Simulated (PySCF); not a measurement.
# `CC[SiH2]C#C[SiH2]SC`: 4 charge schemes on one density

Species: C5H12SSi2.
Structure used (GFN2-xTB), in Å, numbered top down from 1:
```
atom  x, y, z in Å
C1    -1.6785    1.5882    0.7044
C2    -2.6238    0.3933    0.6386
Si3   -2.2270   -0.7966   -0.7961
C4    -0.4537   -1.3102   -0.6208
C5     0.7086   -1.6286   -0.4906
Si6    2.5016   -1.9737   -0.2124
S7     3.2173   -0.4276    1.1098
C8     2.7148    1.0471    0.1702
H9    -0.6580    1.2558    0.8827
H10   -1.9595    2.2636    1.5112
H11   -1.6961    2.1491   -0.2282
H12   -2.5793   -0.1436    1.5882
H13   -3.6495    0.7542    0.5368
H14   -2.3641   -0.1119   -2.0889
H15   -3.0735   -1.9927   -0.7299
H16    3.2141   -1.8611   -1.4847
H17    2.7347   -3.2048    0.5225
H18    1.6587    0.9801   -0.0738
H19    3.3085    1.1253   -0.7358
H20    2.8997    1.9046    0.8086
```

Density: PBE0/pcSseg-1 (PySCF); schemes: Mulliken, IAO, Hirshfeld and ESP-fitted. The structure is a single GFN2-xTB conformer in the gas phase; no vibrational or solvent corrections.

Problem. Atoms with like bonding are taken together and averaged. Which atoms carry the highest charge in the Mulliken, IAO, Hirshfeld and ESP-fitted schemes?

Solution. All schemes agree: Mulliken Si3 (+0.679); IAO Si3 (+0.772); Hirshfeld Si3 (+0.365); ESP-fitted Si3 (+0.377).

Problem. Do the Mulliken, IAO, Hirshfeld and ESP-fitted schemes agree on where the charge is lowest?

Solution. The schemes don't all agree: Mulliken C2 (-0.571); IAO C2 (-0.529); Hirshfeld C2 and C5 (-0.150); ESP-fitted C8 (-0.342).

Problem. What partial charge does each atom carry?

Solution. In e; atoms taken as equivalent share a row and are averaged (×n: the atom named and its like, n in all):

```csv
atom,environment,Mulliken,IAO,Hirshfeld,ESP-fitted
C1,methyl carbon,-0.308,-0.409,-0.116,-0.152
C2,sp3 carbon bound to silicon,-0.571,-0.529,-0.150,-0.053
Si3,SiH2 silicon,+0.679,+0.772,+0.365,+0.377
C4,alkyne carbon,-0.285,-0.299,-0.134,-0.185
C5,alkyne carbon,-0.318,-0.330,-0.150,-0.155
Si6,SiH2 silicon,+0.634,+0.710,+0.335,+0.318
S7,sulfur bonded to C and Si,-0.305,-0.175,-0.101,-0.262
C8,S-methyl carbon,-0.417,-0.496,-0.117,-0.342
H9/H10/H11,methyl hydrogen,+0.127,+0.140,+0.039,+0.048
H12/H13,methylene hydrogen,+0.147,+0.149,+0.042,+0.031
H14/H15,Si–H hydrogen,-0.078,-0.115,-0.071,-0.083
H16/H17,Si–H hydrogen,-0.059,-0.107,-0.064,-0.014
H18/H19/H20,methyl hydrogen,+0.163,+0.161,+0.045,+0.148
```

Mean size of the charges over all atoms: IAO 0.268 e, Mulliken 0.248 e, ESP-fitted 0.134 e, Hirshfeld 0.104 e. Each set sums to the total charge, 0, to within 0.001 e. The IAO scheme projects the occupied orbitals on a minimal set of polarised atomic orbitals and counts the electrons in each atom's part of it.

Some averages cover members that differ in this geometry: H18/H19/H20, ESP-fitted +0.111 to +0.188; H16/H17, ESP-fitted -0.028 to 0.000; H9/H10/H11, Mulliken +0.116 to +0.143 e.

Problem. Sum the charges by element, for elements with more than one atom.

Solution. 
| element | atoms | Mulliken | IAO | Hirshfeld | ESP-fitted |
| --- | --- | --- | --- | --- | --- |
| C | 5 | -1.900 | -2.064 | -0.666 | -0.887 |
| Si | 2 | +1.313 | +1.482 | +0.700 | +0.694 |
| H | 12 | +0.892 | +0.757 | +0.068 | +0.454 |

Problem. How many electrons does the Hirshfeld scheme count on C1?

Solution. Z − q = 6 − (-0.116) = 6.116.

Problem. How closely do the schemes follow one another over all atoms?

Solution. Correlation coefficient and root-mean-square difference: Mulliken with IAO 0.99, 0.054 e; IAO with Hirshfeld 0.97, 0.206 e; Mulliken with Hirshfeld 0.95, 0.184 e; Mulliken with ESP-fitted 0.90, 0.171 e; IAO with ESP-fitted 0.90, 0.194 e; Hirshfeld with ESP-fitted 0.89, 0.081 e.

These values come from a run that also computed NMR shieldings. Time: 1.7 min of wall time (with the writing of density and orbital grids); peak memory 0.98 GiB. Hardware: one thread, Arm Neoverse N1 (aarch64), on a shared host.
